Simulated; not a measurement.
CrCl tetrapyrazinoporphyrazine (C₂₄H₈ClCrN₁₆). Charge 0, multiplicity 2. Geometry r2SCAN-D4/def2-SVP; atoms count from 1.

Cartesian coordinates in Å:
```
C 0.708 -3.170 5.551
C 0.070 -2.031 6.102
N -0.325 -0.989 5.371
C -0.064 -1.129 4.071
C 0.570 -2.261 3.523
N 0.973 -3.303 4.252
C 0.675 -2.032 2.087
N 1.224 -2.886 1.249
C 1.332 -2.667 -0.042
N 0.902 -1.560 -0.756
C 1.217 -1.739 -2.094
N 0.980 -0.921 -3.095
C 0.392 0.248 -2.954
N -0.081 0.820 -1.788
C -0.623 2.057 -2.079
N -1.170 2.912 -1.241
C -1.271 2.697 0.052
N -0.860 1.581 0.763
C -1.156 1.769 2.104
N -0.926 0.947 3.104
C -0.340 -0.223 2.962
N 0.120 -0.801 1.795
C -1.788 3.074 2.264
N -2.238 3.671 3.367
C -2.771 4.871 3.137
C -2.843 5.454 1.848
N -2.385 4.855 0.748
C -1.860 3.653 0.983
C -0.490 2.299 -3.510
N -0.865 3.355 -4.234
C -0.584 3.230 -5.531
C 0.055 2.091 -6.082
N 0.433 1.041 -5.354
C 0.145 1.167 -4.057
C 1.886 -3.026 -2.248
N 2.363 -3.611 -3.347
C 2.910 -4.804 -3.114
C 2.982 -5.387 -1.825
N 2.510 -4.795 -0.728
C 1.958 -3.606 -0.967
H 1.010 -3.994 6.209
H -0.118 -1.983 7.182
H -3.165 5.417 4.002
H -3.293 6.447 1.725
H -0.869 4.062 -6.186
H 0.259 2.051 -7.159
H 3.319 -5.343 -3.977
H 3.446 -6.373 -1.700
Cr -0.210 -0.101 -0.034
Cl -2.145 -1.035 -0.348
```

Single mean-field runs in def2-SVP are fitted with def2-universal-jkfit. The charge 0 doublet is spin-contaminated (final ⟨S²⟩ up to 1.77, 0.75 for a pure state). At PBE0-D4/def2-SVP a quartet of charge 0 lies 1.04 eV below the doublet, each at its own geometry.

(1) Estimate the Mulliken populations of the heavy atoms from the PBE0/def2-SVP orbitals of the program.

(2) Where does the spin sit?

(3) And the Mayer bond orders between heavy atoms (over 0.3, the first 40 of 53)?

Answers

(1) 
| atom | charge (e) | spin (α − β) | d electrons |
| --- | --- | --- | --- |
| C1 | 0.04 | 0.00 | – |
| C2 | 0.04 | 0.00 | – |
| N3 | -0.08 | 0.00 | – |
| C4 | -0.02 | 0.00 | – |
| C5 | -0.02 | 0.00 | – |
| N6 | -0.08 | 0.00 | – |
| C7 | 0.19 | 0.01 | – |
| N8 | -0.05 | 0.00 | – |
| C9 | 0.19 | 0.00 | – |
| N10 | -0.46 | -0.01 | – |
| C11 | 0.19 | 0.00 | – |
| N12 | -0.05 | 0.00 | – |
| C13 | 0.19 | 0.01 | – |
| N14 | -0.46 | -0.03 | – |
| C15 | 0.19 | 0.01 | – |
| N16 | -0.05 | 0.00 | – |
| C17 | 0.19 | 0.00 | – |
| N18 | -0.46 | -0.01 | – |
| C19 | 0.19 | 0.00 | – |
| N20 | -0.05 | 0.00 | – |
| C21 | 0.19 | 0.01 | – |
| N22 | -0.46 | -0.03 | – |
| C23 | -0.02 | 0.00 | – |
| N24 | -0.08 | 0.00 | – |
| C25 | 0.04 | -0.01 | – |
| C26 | 0.04 | -0.01 | – |
| N27 | -0.08 | 0.00 | – |
| C28 | -0.02 | 0.00 | – |
| C29 | -0.02 | 0.00 | – |
| N30 | -0.08 | 0.00 | – |
| C31 | 0.04 | 0.00 | – |
| C32 | 0.04 | 0.00 | – |
| N33 | -0.08 | 0.00 | – |
| C34 | -0.02 | 0.00 | – |
| C35 | -0.02 | 0.00 | – |
| N36 | -0.08 | 0.00 | – |
| C37 | 0.04 | -0.01 | – |
| C38 | 0.04 | -0.01 | – |
| N39 | -0.08 | 0.00 | – |
| C40 | -0.02 | 0.00 | – |
| Cr49 | 0.77 | 1.16 | 4.42 |
| Cl50 | -0.19 | -0.07 | – |
Mulliken values depend strongly on the basis.

(2) Summed by element: C 0.01, N -0.09, H 0.00, Cr 1.16, Cl -0.07, of 1 unpaired in all. Largest on single atoms: Cr49 1.16, Cl50 -0.07, N22 -0.03.

(3) N10–Cr49 0.58 (1.97 Å); N14–Cr49 0.57 (1.99 Å); N18–Cr49 0.58 (1.97 Å); N22–Cr49 0.57 (1.99 Å); Cr49–Cl50 1.22 (2.17 Å); C1–C2 1.30 (1.42 Å); C1–N6 1.54 (1.33 Å); C2–N3 1.54 (1.33 Å); N3–C4 1.53 (1.33 Å); C4–C5 1.30 (1.41 Å); C4–C21 1.05 (1.46 Å); C5–N6 1.53 (1.33 Å); C5–C7 1.05 (1.46 Å); C7–N8 1.56 (1.32 Å); C7–N22 1.20 (1.38 Å); N8–C9 1.58 (1.31 Å); C9–N10 1.19 (1.39 Å); C9–C40 1.04 (1.46 Å); N10–C11 1.19 (1.39 Å); C11–N12 1.58 (1.31 Å); C11–C35 1.04 (1.46 Å); N12–C13 1.56 (1.32 Å); C13–N14 1.20 (1.38 Å); C13–C34 1.05 (1.46 Å); N14–C15 1.20 (1.38 Å); C15–N16 1.56 (1.32 Å); C15–C29 1.05 (1.46 Å); N16–C17 1.58 (1.31 Å); C17–N18 1.19 (1.39 Å); C17–C28 1.04 (1.46 Å); N18–C19 1.19 (1.39 Å); C19–N20 1.58 (1.31 Å); C19–C23 1.04 (1.46 Å); N20–C21 1.56 (1.32 Å); C21–N22 1.20 (1.38 Å); C23–N24 1.53 (1.33 Å); C23–C28 1.30 (1.41 Å); N24–C25 1.54 (1.33 Å); C25–C26 1.30 (1.42 Å); C26–N27 1.54 (1.33 Å).
